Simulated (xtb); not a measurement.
xtb input:

```bash
xtb mol.xyz --gfn 2 --sp --chrg 0 --uhf 0
```
mol.xyz:
```
6

O     -1.05752451    -0.01592736    -0.05367498
H     -1.26037887     0.85551842     0.34715648
H     -1.15319404    -0.67761238     0.66373553
O      1.05733295    -0.02561551     0.05369969
H      1.26821314     0.84344485    -0.34816737
H      1.14689228    -0.68900791    -0.66292238
```

### Question
Which total energy does the run end on?

### Answer
-10.11928 Eh (GFN2-xTB).

This state (charge 0, singlet) is run at the relaxed geometry of the species with charge 1 and multiplicity 2.
